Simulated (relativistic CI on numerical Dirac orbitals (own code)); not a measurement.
# One change at a time: Fm LXIV

Base calculation: Dirac-Coulomb-Breit CI, separate exchange-only KLI orbitals for each configuration, model QED (radiative potential, 1s self-energy scaled to tabulated hydrogen-like ionisation energies), unscaled Slater integrals.

CI space (outside the closed core [Ar] 3d10): 4s2 4p6 4d, 4s2 4p6 4f, 4s2 4p5 4d2, 4s2 4p5 4d 4f, 4s 4p6 4d2, 4s 4p6 4d 4f, 4s2 4p6 5s, 4s2 4p6 5p, 4s2 4p6 5d, 4s2 4p5 4d 5s, 4p6 4d2 4f, 4s2 4p6 5f, 4s 4p6 4f 5s, 4s2 4p5 4d 5p, 4s2 4p6 5g, 4s2 4p5 4d 5d, 4s 4p6 4d 5s, 4p6 4d3, 4p5 4d4, 4p5 4d3 4f, 4p6 4d 4f2, 4p6 4f3, 4p5 4d2 4f2, 4p5 4d 4f3, 4p6 4f2 5s, 4s 4p6 4f2, 4s 4p5 4f3, 4s 4p6 4f 5p, 4s 4p5 4f2 5p, 4p6 4f2 5p. Double excitations out of closed p, d and f shells are left out; levels of such configurations are missing from the list, as are those of other unlisted configurations, and high levels can miss mixing partners. These lack a partner that the ground configuration has and come out too high: 4s2 4p5 4d 5s, 4s2 4p5 4d 5p, 4s2 4p5 4d 5d, 4s2 4p6 5d, 4s2 4p6 5f.

The lowest level and the first level of each name with at least 55 % of one term (blank where a level has no safe partner in the second run):

| Level | Base (eV) | Shift (eV) |
| --- | --- | --- |
| 4s2 4p6 4d 2D_3/2 | 0.000 | 0.000 |
| 4s2 4p6 4d 2D_5/2 | 92.956 | +1.527 |
| 4s2 4p5 4d2 4D°_1/2 | 254.785 | +0.822 |
| 4s2 4p5 4d2 4G°_9/2 | 344.217 | +2.678 |
| 4s2 4p5 4d2 2H°_11/2 | 351.286 | +3.007 |
| 4s2 4p5 4d2 2G°_9/2 | 363.785 | +2.715 |
| 4s2 4p5 4d2 2P°_1/2 | 392.092 | +2.300 |
| 4s2 4p6 4f 2F°_5/2 | 419.460 | +2.512 |
| 4s2 4p6 4f 2F°_7/2 | 421.098 | +3.526 |
| 4s2 4p5 4d2 4G°_11/2 | 436.581 | +4.338 |
| 4s2 4p5 4d 4f 4G_5/2 | 633.123 | +3.295 |
| 4s2 4p5 4d 4f 4D_1/2 | 648.849 | +3.231 |

At this charge energies of transitions that change n are usually good to better than 1 %, and those within a shell (Δn = 0) to a few per cent.

Question: One thing was changed in a second run, which moved the levels as shown. Which?
A. non-relativistic limit
B. configuration mixing switched off
C. Breit term removed
D. QED terms removed

Answer: C. Breit term removed. The Breit term mainly narrows fine-structure intervals, so removing it widens them.

LS names give the leading component of a level, which can be under half, so a name can repeat, a term be missing and a line seem to break the LS rules.

Run times: of two timed runs behind this, the shorter needed 8.7 s of wall time and the longer 9.6 s, on one thread of Intel Xeon 6975P-C (Granite Rapids). The hosts were shared with other jobs.
